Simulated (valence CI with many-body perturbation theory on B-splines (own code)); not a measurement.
# Hyperfine factors and g values of Rn XXIII

Calculated by valence CI with perturbative core correlation (CI+MBPT): four valence electrons over a frozen Dirac-Fock core [Kr] 4d10 4f14, radial functions for each j: 11 s, 11 p, 10 d, 8 f, 5 g, 2 h, with the one-electron correlation potential Σ1 (screened to all orders), the two-electron term Σ2, the three-electron term Σ3, Breit, model QED; selected single and double excitations, second order for the rest, scaled by the run's own slope (own B-spline code, finite nucleus).

No measured levels were compared; by estimate levels hold to about 250 cm⁻¹ or 0.2 % of their energy and the worst to 1 %, as in measured heavy ions of charge 2 to 7. The list stops below the first excitations out of the core.

A/g_I is the dipole constant over the nuclear g factor μ/I (μ in nuclear magnetons, uniformly magnetised nucleus), B/Q the quadrupole constant per barn. Both hold the static response of the core; the bare values leave it out. Large factors of s and p1/2 electrons are usually good to 5 to 10 %; those of open d and f shells near neutrality can be off by tens of per cent, and small factors of p3/2, d and f electrons come from cancelling terms and can be off by a factor of two or in sign, in half-filled shells by more. B is blank for J = 1/2, where it vanishes, and for nearly pure S terms. Energies count from the lowest level. Levels with J = 0 are left out.

Levels are named by their leading jj configuration (3d3/2^4 stands for four electrons in 3d with j = 3/2), which in mixed levels can hold well under half, so a name can repeat and another be missing.

```tsv
Level	E (eV)	g	A/g_I (MHz)	A/g_I bare	B/Q (MHz/b)	B/Q bare
(5s^2 5p1/2 5p3/2) J=1	39.944	1.499	-35100	-34900	21900	20600
(5s^2 5p1/2 5p3/2) J=2	42.197	1.183	75100	71200	36900	34600
(5s^2 5p3/2^2) J=2	83.914	1.314	20700	18900	6800	6430
(5s 5p1/2^2 5p3/2) J=2	93.323	1.584	202000	192000	37600	35300
```

Run time: the calculation behind this needed 84 s (wall time) on one thread of Arm Neoverse V2. The host was shared with other jobs, which can slow a run.
